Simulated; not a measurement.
Excited configurations of Cf I: one electron is placed in a higher orbital outside [Rn] 5f10 7s1. The ground configuration is [Rn] 5f10 7s2. All-electron calculation, scalar-relativistic Kohn-Sham, BLYP, spin-unpolarised, spherical densities, point nucleus. Program: a radial shooting solver on a logarithmic mesh with Libxc functionals. Excitation = E - E(ground); binding = E(ion) - E, where the ion is the core of charge +1; n* = 1/sqrt(2 binding) in atomic units, and the quantum defect is n - n*.

| outer orbital | excitation (eV) | binding (eV) | quantum defect | eigenvalue (eV) | <r> (bohr) |
|---|---|---|---|---|---|
| 6d | 3.234 | 3.351 | 3.985 | -0.750 | 4.228 |
| 7p | 3.314 | 3.271 | 4.961 | -1.513 | 5.957 |
| 7d | 5.253 | 1.332 | 3.804 | -0.594 | 12.50 |

The Delta-SCF ionisation energy is 6.585 eV (NIST Atomic Spectra Database: 6.282 eV, measured). Self-interaction in the functional shifts the binding energies and quantum defects, so they are the method's values and not measured ones. Spin polarisation and multiplet splitting are left out, so open shells lie too high by an amount that depends on their filling. Spin-orbit splitting is averaged out at the scalar-relativistic level.

Beside tabulated values, note that spin-unpolarised runs miss the spin-polarisation part of the exchange energy of open shells, and scalar-relativistic runs lack spin-orbit coupling.

Timing: 5 timed runs behind this took 0.2 to 0.58 s of wall time each (median 0.21 s), on one thread (processor not recorded).
